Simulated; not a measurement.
Start from `C=C(F)C(F)=C(F)F` and change one atom or group to get `FC(F)=C(F)C(F)(F)F`.

PBE0-D4/def2-TZVP geometries, multiplicity 1. Each molecule was computed in one conformer, which needn't be the lowest.

| property | `C=C(F)C(F)=C(F)F` |
| --- | --- |
| HOMO energy (ωB97M-V/def2-TZVPP) / eV | -9.21 |
| LUMO energy (PBE/def2-TZVPP) / eV | -1.96 |
| zero-point energy (PBE0-D4/def2-TZVP) / kJ/mol | 144.4 |
| HOMO–LUMO gap (B3LYP/def2-TZVPP) / eV | 5.55 |
| size of the dipole moment (PBE/def2-TZVPP) / D | 0.58 |
| HOMO energy (B3LYP/def2-TZVPP) / eV | -6.91 |

(1) What does the change do to each property? (Best estimate.)

## Answers

(1) Computed: 
```tsv
property	`FC(F)=C(F)C(F)(F)F`	shift
HOMO energy (ωB97M-V/def2-TZVPP) / eV	-10.58	-1.37
LUMO energy (PBE/def2-TZVPP) / eV	-1.41	0.55
zero-point energy (PBE0-D4/def2-TZVP) / kJ/mol	91.4	-53.0
HOMO–LUMO gap (B3LYP/def2-TZVPP) / eV	7.35	1.80
size of the dipole moment (PBE/def2-TZVPP) / D	1.08	0.50
HOMO energy (B3LYP/def2-TZVPP) / eV	-8.11	-1.20
```

With PBE0 the HOMO falls by 1.20 eV and the LUMO rises by 0.68 eV, so the gap widens by about 1.88 eV. PBE moves the HOMO by -0.92 eV and ωB97M-V by -1.37 eV. The zero-point energy changes by -53.0 kJ/mol with -3 modes. Dipoles are sizes alone; their direction can turn.

B3LYP here is the variant with VWN-RPA as its local correlation; programs differ in this.

Positive LUMOs are unbound, so they and the gaps depend on the basis.

Wall times of runs on species here (9 to 10 atoms): PBE0-D4/def2-TZVPP single point (2 runs), 2.3 to 4.9 s each on 2 to 8 threads, plus one NVIDIA H100 GPU for one of the runs; PBE0-D4/def2-TZVP vibrational analysis (2 runs), 74 s to 2.2 min each on 2 to 8 threads, plus one NVIDIA H100 GPU for one of the runs. They ran on AMD EPYC 7R13 or Arm Neoverse V1. The hosts and some GPUs were shared with other jobs. The program was a development build.
